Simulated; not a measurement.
`O[PH][SbH2]` + `CC[SiH2]O` → `CC[SiH2][SbH2]` + `OPO`  (redistribution)

Calculated with an electronic-structure code (gas phase, PBE0-D4/def2-TZVP geometries, no zero-point term in ΔE). CCSD(T)/CBS adds triple-zeta CCSD(T) − MP2 to the extrapolated MP2 energy (def2 sets, frozen cores). DFT in def2-TZVPP. B3LYP here is the variant with VWN-RPA as its local correlation; programs differ in this. def2 core potentials past Kr. For Sb outer-core shells are correlated without core-valence functions, which leaves a few kJ/mol of doubt a bond. One conformer a species, not always the lowest.

`O[PH][SbH2]`:

Cartesian coordinates in Å:
```
O 0.324 1.220 -1.113
P 1.195 -0.093 -0.637
Sb -0.060 -1.025 1.367
H -0.630 1.097 -1.079
H 0.637 -1.113 -1.472
H 0.110 0.453 2.204
H -1.576 -0.539 0.730
```

`CC[SiH2]O`:

```xyz
12

C    -0.858    1.053   -0.653
C     0.354    0.807    0.243
Si    0.570   -0.982    0.734
O     0.767   -1.974   -0.573
H    -1.785    0.732   -0.169
H    -0.772    0.505   -1.595
H    -0.970    2.110   -0.905
H     1.271    1.142   -0.253
H     0.274    1.395    1.165
H    -0.628   -1.412    1.517
H     1.794   -1.156    1.555
H    -0.016   -2.219   -1.066
```

`CC[SiH2][SbH2]`:

Z-matrix (Å, degrees):
```
C
C 1 1.525
H 1 1.093 2 111.5
H 1 1.093 2 111.5 3 120.2
H 1 1.094 2 111.5 3 -120.0
Si 2 1.881 1 113.8 3 -178.2
H 2 1.095 1 110.5 3 59.8
H 2 1.096 1 110.4 3 -57.3
Sb 6 2.579 2 110.2 1 -60.5
H 6 1.490 2 110.3 1 -178.6
H 6 1.490 2 110.1 1 62.1
H 9 1.708 6 90.9 2 171.2
H 9 1.709 6 91.8 2 79.7
```

`OPO`:

Cartesian coordinates in Å:
```
O 0.805 0.961 0.108
P 0.347 -0.597 0.384
O -0.774 -0.890 -0.765
H 1.632 0.988 -0.381
H -0.524 -0.219 1.450
H -1.487 -0.243 -0.795
```

Q: Is it downhill or uphill in electronic energy at CCSD(T)/CBS, and by how much? (Best estimate.)

A: Computed: Uphill: ΔE = +43.8 kJ/mol.

Q: What do these levels give: PBE0-D4, B3LYP-D4, ωB97X-V, ωB97M-V, r2SCAN, PBE0, SCS-MP2/def2-TZVPP, CCSD(T)/def2-TZVPP, HF/def2-QZVPP, MP2/def2-QZVPP, SCS-MP2/def2-QZVPP, HF/CBS(def2)? (An estimate is asked.)

A: The calculation gave: PBE0-D4 41.1, B3LYP-D4 48.2, ωB97X-V 40.6, ωB97M-V 42.4, r2SCAN 48.5, PBE0 42.6, SCS-MP2/def2-TZVPP 44.9, CCSD(T)/def2-TZVPP 42.9, HF/def2-QZVPP 49.0, MP2/def2-QZVPP 44.7, SCS-MP2/def2-QZVPP 45.5, HF/CBS(def2) 49.1 kJ/mol.

Largest T1 diagnostic among the species: 0.014.

In def2-TZVPP, CCSD(T) changes the Hartree–Fock value by −5.8 kJ/mol (the triples alone add −0.4 kJ/mol) and MP2 changes it by −4.6 kJ/mol.

Wall times of runs on species here (6 to 13 atoms): PBE0-D4/def2-TZVPP single point (4 runs), 1.1 to 13 s each; B97M-V/def2-TZVPP single point (3 runs), 3.2 to 28 s each; wB97X-V/def2-TZVPP single point (4 runs), 3 to 27 s each; MP2/def2-QZVPP single point (4 runs), 6 to 59 s each; PBE0-D4/def2-TZVP relaxation (4 runs), 9 s to 2 min each; CCSD(T)/def2-TZVPP single point (4 runs), 11 s to 2.6 min each. They ran on 2 to 4 threads of various AMD EPYC and Intel Xeon processors. The hosts were shared, so the times are rough. The program was a development build.
